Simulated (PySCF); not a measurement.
CdTe (SMILES [Cd]=[Te]), singlet, at a GFN2-xTB geometry (such geometries of metal compounds can be far from the true shape) (core potentials on Cd, Te).

The PySCF input:
```python
from pyscf import gto, scf, dft, tdscf

mol = gto.M(
    atom='''
Cd   -0.000000   -0.000000   -1.302979
Te    0.000000    0.000000    1.202750
''',
    basis='def2-svp',
    ecp={'Cd': 'def2-svp', 'Te': 'def2-svp'},
    charge=0,
    spin=0,
    verbose=4,
)

mf = dft.RKS(mol)
mf.xc = 'wb97x'
mf.kernel()
td = mf.TDA()
td.nstates = 5
td.kernel()
td.analyze(verbose=3)
```

Task: What does this run give for the Mulliken (on the basis functions themselves) charges in atom order, excitation energies found, lowest excitation energy found, HOMO-LUMO gap, number of basis functions, nuclear repulsion energy?

Result: 
* **Mulliken (on the basis functions themselves) charges in atom order**: Cd1 0.29, Te2 -0.29
* **excitation energies found**: 0.70, 0.70, 3.67, 4.08, 4.14 eV
* **lowest excitation energy found**: 0.70 eV
* **HOMO-LUMO gap**: 5.53 eV
* **number of basis functions**: 57
* **nuclear repulsion energy**: 101.3697 Eh

Task: Roughly what does it cost on one core?

Result: roughly 17 core-seconds.
